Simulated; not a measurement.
Values are calculated unless marked as measured or tabulated.
At26+, 59 electrons, occupied as [Kr] 4d10 4f13. Code: a radial shooting solver on a logarithmic mesh with Libxc functionals. Model: Dirac Kohn-Sham, OLYP, spin-unpolarised, spherical densities, point nucleus; open shells fill j = l - 1/2 first.

Unscreened Slater integrals over Kohn-Sham orbitals (hartree). Large and small components are both included.

integral,value
"F0(4f7/2,4f7/2)",2.3087
"F2(4f7/2,4f7/2)",1.1959
"F4(4f7/2,4f7/2)",0.77344
"F6(4f7/2,4f7/2)",0.56357
"F0(4f7/2,4f5/2)",2.3221
"F2(4f7/2,4f5/2)",1.2013
"F4(4f7/2,4f5/2)",0.77657
"G2(4f7/2,4f5/2)",1.1925
"G4(4f7/2,4f5/2)",0.77115
"G6(4f7/2,4f5/2)",0.56187
"F0(4f7/2,4d5/2)",2.2643
"F2(4f7/2,4d5/2)",1.1309
"F4(4f7/2,4d5/2)",0.73423
"G1(4f7/2,4d5/2)",1.2383
"G3(4f7/2,4d5/2)",0.82492
"G5(4f7/2,4d5/2)",0.59728
"F0(4f7/2,4d3/2)",2.2939
"F2(4f7/2,4d3/2)",1.1489
"G3(4f7/2,4d3/2)",0.84210
"G5(4f7/2,4d3/2)",0.60841
"F0(4f5/2,4f5/2)",2.3358
"F2(4f5/2,4f5/2)",1.2071
"F4(4f5/2,4f5/2)",0.78000
"F0(4f5/2,4d5/2)",2.2766
"F2(4f5/2,4d5/2)",1.1326
"F4(4f5/2,4d5/2)",0.73402
"G1(4f5/2,4d5/2)",1.2305
"G3(4f5/2,4d5/2)",0.82022
"G5(4f5/2,4d5/2)",0.59397
"F0(4f5/2,4d3/2)",2.3067
"F2(4f5/2,4d3/2)",1.1513
"G1(4f5/2,4d3/2)",1.2735
"G3(4f5/2,4d3/2)",0.84463
"F0(4d5/2,4d5/2)",2.2523
"F2(4d5/2,4d5/2)",1.1502
"F4(4d5/2,4d5/2)",0.77705
"F0(4d5/2,4d3/2)",2.2800
"F2(4d5/2,4d3/2)",1.1615
"G2(4d5/2,4d3/2)",1.1550
"G4(4d5/2,4d3/2)",0.78046
"F0(4d3/2,4d3/2)",2.3091
"F2(4d3/2,4d3/2)",1.1751

Time and hardware: the calculation behind this took 0.13 s of wall time on one thread (processor not recorded).
